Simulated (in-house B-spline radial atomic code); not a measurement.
Orbital energies and mean radii along the 25-electron series, configuration [Ar] 3d7. The effective charge is n√(-2ε), a non-relativistic measure. Computed with a radial B-spline atomic code at the basis-set limit: Dirac-Hartree-Fock, average of the configuration, finite nuclei.

```tsv
ion	Z	energy of 3s1/2 (Eh)	mean radius of 3s1/2 (bohr)	energy of 3p3/2 (Eh)	mean radius of 3p3/2 (bohr)	energy of 3p1/2 (Eh)	mean radius of 3p1/2 (bohr)	energy of 2p1/2 (Eh)	mean radius of 2p1/2 (bohr)	effective charge of 3s1/2
Cf73+	98	-433.62	0.1296	-370.34	0.1384	-419.92	0.12095	-1130.6	0.040874	88.347
Es74+	99	-446.21	0.12758	-379.93	0.13667	-432.27	0.11898	-1163.45	0.040124	89.62
Fm75+	100	-459.07	0.12559	-389.65	0.13497	-444.89	0.11704	-1197.1	0.039384	90.902
Md76+	101	-472.21	0.12363	-399.5	0.13332	-457.79	0.11514	-1231.58	0.038654	92.194
No77+	102	-485.63	0.12171	-409.49	0.13169	-470.99	0.11326	-1266.92	0.037933	93.496
Lr78+	103	-499.35	0.11982	-419.6	0.1301	-484.48	0.11142	-1303.15	0.037221	94.806
Rf79+	104	-513.38	0.11795	-429.86	0.12855	-498.28	0.1096	-1340.31	0.036517	96.129
Db80+	105	-527.72	0.11612	-440.25	0.12702	-512.39	0.10781	-1378.43	0.035821	97.462
Sg81+	106	-542.38	0.11431	-450.77	0.12553	-526.84	0.10605	-1417.55	0.035132	98.807
Bh82+	107	-557.37	0.11253	-461.43	0.12407	-541.62	0.10431	-1457.72	0.034451	100.16
Hs83+	108	-572.72	0.11078	-472.23	0.12263	-556.76	0.10259	-1498.98	0.033776	101.53
Mt84+	109	-588.39	0.10905	-483.16	0.12123	-572.26	0.10089	-1541.35	0.033108	102.91
```

Task: How does the screening of 3s1/2 change?

Result: Z less the effective charge goes from 9.65 at Z = 98 to 6.09 at Z = 109.

Run times: 12 timed runs behind this took 0.35 to 0.86 s of wall time each (median 0.56 s), on one thread (processor not recorded).
